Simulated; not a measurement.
Reaction (ligand exchange at a B–C bond): `BC(=C)SC` + `OB[SiH3]` → `BOB[SiH3]` + `C=CSC`

Gas-phase electronic energies from the program, PBE0-D4/def2-TZVP geometries. CCSD(T)/CBS is the MP2 limit (def2-TZVPP, def2-QZVPP) plus CCSD(T) − MP2 in def2-TZVPP, frozen cores. DFT in def2-TZVPP. B3LYP here is the variant with VWN-RPA as its local correlation; programs differ in this. One conformer a species, not always the lowest.

Task: Is it downhill or uphill in electronic energy at CCSD(T)/CBS, and by how much? (An estimate is asked.)

Result: Computed: Downhill: ΔE = -0.85 eV.

Task: What do these levels give: PBE-D4, r2SCAN-D4, PBE0-D4, B3LYP-D4, ωB97X-V, B2PLYP, r2SCAN, B3LYP, HF/def2-TZVPP, MP2/def2-TZVPP, CCSD/def2-TZVPP, MP2/CBS(def2)? (Estimate.)

Result: the program gave: PBE-D4 -0.73, r2SCAN-D4 -0.81, PBE0-D4 -0.79, B3LYP-D4 -0.86, ωB97X-V -0.87, B2PLYP -0.89, r2SCAN -0.82, B3LYP -0.91, HF/def2-TZVPP -1.10, MP2/def2-TZVPP -0.84, CCSD/def2-TZVPP -0.90, MP2/CBS(def2) -0.84 eV.

Largest T1 diagnostic among the species: 0.014.

The D4 term adds +0.05 eV with B3LYP and +0.03 eV with PBE0; it sums over pairs of atoms, weighted by their polarisabilities, and B3LYP, whose exchange is more repulsive, gets the larger term. From PBE to PBE0 (25 % exact exchange), in def2-TZVPP and without D4, ΔE moves by −0.06 eV.

Wall-clock times of runs on species here (8 to 12 atoms): PBE-D4/def2-TZVPP single point (4 runs), 1.8 to 3.3 s each on 2 to 4 threads; PBE0-D4/def2-TZVP vibrational analysis (3 runs), 57 s to 3 min each on 2 threads. The processor was Arm Neoverse V1 (where recorded). Some hosts were shared, and the program was a development build.
